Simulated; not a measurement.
Reaction 2 R1 → P1, each structure at its B3LYP-D3(BJ)/def2-SVP stationary point, reached from a drawn start (curvature not checked).
P1: C16H16O2 (SMILES c1ccc(OC2CCC2Oc2ccccc2)cc1), charge 0, multiplicity 1.
R1: C8H8O (SMILES C=COc1ccccc1), charge 0, multiplicity 1.

P less R. No zero-point or thermal terms. One arrangement of each flexible species, with no search for the lowest.

Frozen-core correlation throughout.

Programs: an electronic-structure code (Gaussian orbitals). No computed number here is a measurement.

### Question
Predict the reaction energy from wB97M-V/def2-TZVPP.

### Answer
-27.8 kcal/mol

### Question
What reaction energy does PBE0/def2-TZVPP give?

### Answer
-26.7 kcal/mol

### Question
What reaction energy does MP2/cc-pVDZ give?

### Answer
-32.5 kcal/mol

The program is a first-principles code.
